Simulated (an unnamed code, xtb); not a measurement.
Two structures of C2H5AlClF

We compare X, `[CH3][Al]([Cl])[CH2]F`, a singlet, with Y, a singlet given by its coordinates. Both are isolated molecules in the gas phase, relaxed with B3LYP-D3(BJ)/def2-SVP; the shapes shown needn't be the lowest conformers.

X (Å):

```tsv
atom	x (Å)	y (Å)	z (Å)
C	0.0524	1.9705	-1.0100
C	-2.2372	2.1534	1.5976
Al	-1.0941	1.1533	0.3286
Cl	-1.1741	-0.9585	0.5244
F	-2.0854	3.5292	1.3792
H	-0.0055	1.4449	-1.9773
H	1.1068	1.9262	-0.6839
H	-0.2031	3.0309	-1.1651
H	-1.9844	1.9324	2.6529
H	-3.3082	1.8935	1.4885
```

Y (Å):

```xyz
10

C     0.1062    2.0100   -0.8762
C    -1.8872    1.9679    1.9071
Al   -1.3342    1.2496    0.1789
Cl   -2.3364   -0.5116   -0.4486
F    -2.6476    2.6082    0.7197
H     1.0040    1.3696   -0.8373
H     0.3944    3.0115   -0.5166
H    -0.1801    2.0972   -1.9375
H    -1.4068    2.8125    2.4175
H    -2.6725    1.5183    2.5275
```

Close contacts (Å): C1–Al3 1.94, C2–Al3 1.95, C2–F5 1.55, Al3–Cl4 2.12, Al3–F5 1.97, C1–H6 1.10, C1–H7 1.10, C1–H8 1.10, C2–H9 1.10, C2–H10 1.10.

Question: Estimate E(Y) − E(X) at the level CCSD(T)/def2-SVP + ΔMP2/def2-TZVPP.

Answer: Too close to call at this level: CCSD(T)/def2-SVP + ΔMP2/def2-TZVPP gives E(Y) − E(X) = −0.018 eV.

How the difference moves with the method:

```
                             level               geometry  E(Y) − E(X) (eV)  departure from the last row (eV)  job, with rough time for the two
             B3LYP-D3(BJ)/def2-SVP  B3LYP-D3(BJ)/def2-SVP              −0.024                            −0.006             optimisation, 2.1 min
                       HF/def2-SVP  B3LYP-D3(BJ)/def2-SVP              +0.049                            +0.067           part of the CCSD(T) run
                      MP2/def2-SVP  B3LYP-D3(BJ)/def2-SVP              −0.063                            −0.045           part of the CCSD(T) run
                  CCSD(T)/def2-SVP  B3LYP-D3(BJ)/def2-SVP              −0.068                            −0.050                      single point
CCSD(T)/def2-SVP + ΔMP2/def2-TZVPP  B3LYP-D3(BJ)/def2-SVP              −0.018                                                  single point, 25 s
```

The largest departure from CCSD(T)/def2-SVP + ΔMP2/def2-TZVPP is that of HF/def2-SVP, 0.067 eV. Levels run at GFN2-xTB geometries aren't shown. The last row adds to CCSD(T) the change of the MP2 difference between the two basis sets, here +0.050 eV.

With harmonic frequencies from B3LYP-D3(BJ)/def2-SVP (ideal gas, rigid rotor, one conformer each, 298.15 K, 1 atm): on the last row, ΔE + ΔZPE = −0.018 eV. A mode under 50 cm⁻¹ makes harmonic enthalpies and free energies unreliable, so none is given.

The correlated steps freeze 13 core orbitals. Programs: unnamed code; the last row on 2 threads of Intel(R) Xeon(R) Platinum 8488C (Sapphire Rapids) on a shared host.

Time and hardware: 13 timed runs behind this (inputs of 10 atoms), on 2 threads of Intel Xeon Platinum 8488C (Sapphire Rapids). The machines were shared, so the times are rough. The unnamed code was a development build.
